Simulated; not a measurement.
Reactions of CHClGaNO (`O=C=[N][GaH][Cl]`).

Computed with an electronic-structure code on PBE0-D4/def2-TZVP structures; ΔE is electronic, products minus reactants. CBS: MP2 limit from def2 TZ/QZ plus the TZ coupled-cluster correction, frozen cores. This one scheme is used for every species, atoms too. Functionals use def2-TZVPP. B3LYP here is the variant with VWN-RPA as its local correlation; programs differ in this. No spin–orbit coupling; open shells (•) take unrestricted orbitals. Spin–orbit coupling would lower the free atoms: a little for C, Cl, O; clearly for Ga. For Br, Ga, Ge, Se outer-core shells are correlated without core-valence functions, so the limit isn't a true one: a few kJ/mol of doubt a bond, and 10 to 20 or more in all where bonds break to atoms. Scalar relativity is left out up to krypton. Each species was taken in one conformer, which may not be the lowest.

```tsv
reaction	CCSD(T)/CBS(def2) (kJ/mol)
`O=C=[N][GaH][Cl]` + HCl → `[Cl][GaH][Cl]` + `N=C=O`	-33
`O=C=[N][GaH][Cl]` + H₂S → `[SH][GaH][Cl]` + `N=C=O`	?
`O=C=[N][GaH][Cl]` + `[CH3][GeH2][Br]` → `[CH3][GaH][N]=C=O` + `[Cl][GeH2][Br]`	?
`O=C=[N][GaH][Cl]` + `[SiH3][SeH]` → `[SiH3][Se][GaH][Cl]` + `N=C=O`	-30
`O=C=[N][GaH][Cl]` → `[Cl][GaH]`• + `[N]=C=O`•	461
`O=C=[N][GaH][Cl]` + ethylmethylamine → `CC[N](C)[GaH][Cl]` + `N=C=O`	29
`O=C=[N][GaH][Cl]` + CH₄ → `[CH3][GaH][N]=C=O` + HCl	128
`O=C=[N][GaH][Cl]` → C• + Cl• + Ga• + H• + N• + O•	2359
`O=C=[N][GaH][Cl]` + CH₃SH → `C[S][GaH][Cl]` + `N=C=O`	?
`O=C=[N][GaH][Cl]` + `C[SeH]` → `C[Se][GaH][Cl]` + `N=C=O`	-28
```

(1) Fill in the missing values. (Best estimate.)

Largest T1 diagnostic: 0.026, for `[N]=C=O`•, so its coupled-cluster energy is less sure.

Results:

(1) The program gave: `O=C=[N][GaH][Cl]` + H₂S → `[SH][GaH][Cl]` + `N=C=O`: -10.0 kJ/mol; `O=C=[N][GaH][Cl]` + `[CH3][GeH2][Br]` → `[CH3][GaH][N]=C=O` + `[Cl][GeH2][Br]`: +51.0 kJ/mol; `O=C=[N][GaH][Cl]` + CH₃SH → `C[S][GaH][Cl]` + `N=C=O`: -11.6 kJ/mol.

Wall times of runs on species here (2 to 15 atoms): PBE0-D4/def2-TZVPP single point (20 runs), 0.2 to 11 s each on 2 to 4 threads, plus one NVIDIA H100 GPU for one of the runs; PBE0-D4/def2-TZVP vibrational analysis (19 runs), 1.5 s to 3.1 min each on 2 to 4 threads, plus one NVIDIA H100 GPU for 2 of the runs. They ran on various AMD EPYC, Arm Neoverse and Intel Xeon processors (where recorded). Some hosts and some GPUs were shared, and the program was a development build.
